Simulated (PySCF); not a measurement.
# What settings do to a single point of [Cm(H2O)4]3+

The sound run of [Cm(H2O)4]3+ (octet) uses PySCF 2.14.0, UKS PBE0, Cm Stuttgart RSC 1997 with ECP60, O def2-SVP, H def2-SVP; non-relativistic Hamiltonian with scalar-relativistic core potentials where named; density fitting; no spin-orbit coupling, grid (50, 194), threshold 1e-8 Eh and 55 cycles, at the relaxed geometry:

```xyz
13

Cm   -0.0001    0.0000    0.0000
O     1.3700    1.3686    1.3041
H     2.1769    1.1183    1.8060
H     1.2809    2.3334    1.4689
O    -1.3701   -1.3041    1.3686
H    -1.2808   -1.4691    2.3335
H    -2.1768   -1.8062    1.1183
O     1.3700   -1.3686   -1.3041
H     1.2809   -2.3334   -1.4689
H     2.1769   -1.1183   -1.8060
O    -1.3701    1.3041   -1.3686
H    -2.1768    1.8062   -1.1183
H    -1.2808    1.4691   -2.3335
```

There Cm1 has a Mulliken charge of 1.66 e and the dipole about the centre of mass is 0.00 D. Each run below changes one thing and starts from free metal ions and neutral atoms unless it says otherwise; with 55 cycles, smearing, a level shift and second-order steps follow where DIIS fails, and their cycles count. Energy shifts count from the sound run. On f atoms grids over 110 angular points are at least (60, 302).

```json
{"change": "grid (99, 590)", "outcome": "converged", "cycles": "8", "energy shift (eV)": "-0.0013", "largest force component (eV/Å)": "0.01", "charge on Cm1 (e)": "1.66", "dipole about the centre of mass (D)": "0.00"}
{"change": "spin (2S) set to 8, limit 96 cycles", "outcome": "refused", "cycles": "–", "energy shift (eV)": "–", "largest force component (eV/Å)": "–", "charge on Cm1 (e)": "–", "dipole about the centre of mass (D)": "–"}
{"change": "cycle limit 5", "outcome": "not converged", "cycles": "5", "energy shift (eV)": "–", "largest force component (eV/Å)": "–", "charge on Cm1 (e)": "–", "dipole about the centre of mass (D)": "–"}
{"change": "all coordinates × 0.94", "outcome": "converged", "cycles": "8", "energy shift (eV)": "1.27", "largest force component (eV/Å)": "3.48", "charge on Cm1 (e)": "1.68", "dipole about the centre of mass (D)": "0.00"}
```

Task: How does the run with this change end: threshold 1e-06?

Result: outcome converged, cycles 7, energy shift (eV) 0.0000, largest force component (eV/Å) 0.01, charge on Cm1 (e) 1.66, dipole about the centre of mass (D) 0.00.

Started from ions, an open shell can land on another state than the sound run's, and that then enters the shifts.

Forces carry noise of the integration grid, about 0.01 to 0.03 eV/Å.

No frequency check is given that shows the relaxed geometry to be a minimum. Open shells may have lower solutions than the one found.

Cost: 6 of the runs behind this (PySCF; inputs of 13 atoms; 1 unconverged or failed) lasted 5.6 s to 7.4 min of wall time each (median 34 s), on 4 threads of Intel Xeon Platinum 8259CL (Skylake/Cascade Lake). The hosts were shared with other jobs, which can slow a run.
